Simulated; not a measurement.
Basis sets compared for the cluster Li₁₉⁺. Total charge 1; singlet. Geometry PBE/def2-SVP. The program on 4 threads of Arm Neoverse V2 on a shared host; times are rough, and most runs start from earlier orbitals.

```xyz
19

Li   -0.6091    0.1128    1.5248
Li   -0.9448   -0.8756   -1.0201
Li   -0.9314    1.6381   -2.1774
Li    0.3990   -2.5180    0.9220
Li   -0.1653   -0.9095   -3.6442
Li    4.1805    0.3535   -0.6607
Li   -0.3085   -1.2418    3.8037
Li    1.2994    0.7078   -0.3917
Li    2.4269   -0.4859    1.7951
Li    1.9468   -1.6986   -1.5407
Li    2.1540    1.5357   -2.7847
Li   -3.1914   -0.9268   -2.5513
Li    0.8788    1.7822    3.1137
Li   -2.5939   -2.0158    1.1306
Li   -2.3503    1.3462    3.2119
Li   -1.1126   -3.4395   -1.7702
Li   -0.6080    2.7803    0.7129
Li    2.5387    2.9500    0.2489
Li   -3.0088    0.9049    0.0775
```

The restricted singlet is unstable towards broken spin symmetry in Hartree–Fock (as tested in another run); at PBE/def2-SVP, PBE/def2-TZVP, PBE0/def2-SVP, PBE0/def2-TZVP this wasn't settled. The structure comes from a short search, and lower isomers may exist.

```json
{"level": "PBE/def2-SVP", "functions": "171", "energy (Eh)": "-142.3079", "HOMO (eV)": "-5.52", "LUMO (eV)": "-4.92", "wall time": "5.5 s"}
{"level": "PBE0/def2-SVP", "functions": "171", "energy (Eh)": "-142.3792", "HOMO (eV)": "-5.91", "LUMO (eV)": "-4.43", "wall time": "6.5 s"}
```

(1) Estimate the rows for PBE/def2-TZVP (with forces), PBE0/def2-TZVP.

## Answers

(1) 
```
                      level  functions  energy (Eh)  HOMO (eV)  LUMO (eV)  wall time
PBE/def2-TZVP (with forces)        266    -142.4283      -5.59      -4.98      6.5 s
             PBE0/def2-TZVP        266    -142.4995      -5.98      -4.49      9.5 s
```
